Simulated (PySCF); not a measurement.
**Fine-structure interval along the 17-electron series**

Calculated with PySCF 2.14 and a two-component X2C-1e Hamiltonian (Gaussian nucleus, no Breit or QED terms), each ion in its own even-tempered basis scaled to its charge; GMP2 freezes 1s2 and drops the highest virtual spinors. Values in cm⁻¹.

```csv
ion,configuration,GHF (screened spin-orbit),GMP2 (screened spin-orbit),GHF (bare spin-orbit)
Db⁸⁸⁺,[Ne] 3s2 3p5,16627000,16626000,17053000
Bh⁹⁰⁺,[Ne] 3s2 3p5,18448000,18446000,18919000
```

(1) Fill in the row of Sg⁸⁹⁺.

## Answers

(1) configuration: [Ne] 3s2 3p5; GHF (screened spin-orbit): 17515000; GMP2 (screened spin-orbit): 17513000; GHF (bare spin-orbit): 17963000.
